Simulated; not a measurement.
Species: Ta43+. Configuration: [Ar] 3d10 4s2.

All-electron calculation, scalar-relativistic Kohn-Sham, r2SCAN, spin-polarised, spherical densities, finite nucleus; meta-GGA in the generalised Kohn-Sham scheme; Fermi nuclear charge, rms radius 5.3507 fm. Program: a radial shooting solver on a logarithmic mesh with Libxc functionals.

Energy parts (hartree):
part                       energy
total                 -14373.5733
kinetic                15899.8763
electron-nucleus      -32885.7522
Hartree                 2849.2859
exchange-correlation    -236.9832

Orbitals (lengths in bohr, moments of r in powers of bohr; <r^-3> diverges for s and p1/2; r(max) is where P^2 peaks; r(90%) holds 90 % of the orbital's charge):
| orbital | occ. | eigenvalue (hartree) | r(max) | r(90%) | <r^-3> | <r> |
|---|---|---|---|---|---|---|
| 1s | 2 | -2555.611 | 0.01168 | 0.0340 | - | 0.01866 |
| 2s | 2 | -502.7221 | 0.06677 | 0.122 | - | 0.07879 |
| 2p | 6 | -450.0707 | 0.05470 | 0.115 | 18830 | 0.07041 |
| 3s | 2 | -170.4385 | 0.1868 | 0.294 | - | 0.2011 |
| 3p | 6 | -154.6077 | 0.1843 | 0.298 | 4367 | 0.2002 |
| 3d | 10 | -136.7310 | 0.1496 | 0.278 | 567.0 | 0.1804 |
| 4s | 2 | -82.32052 | 0.3964 | 0.565 | - | 0.4009 |

The highest occupied level is 4s at -2240.1 eV. The electron density at the nucleus is 1.398e+06 e/bohr^3 (large components only). The density falls to 0.001 e/bohr^3 at r = 0.93 bohr.

Time and hardware: the calculation behind this needed 0.09 s on one thread (processor not recorded).
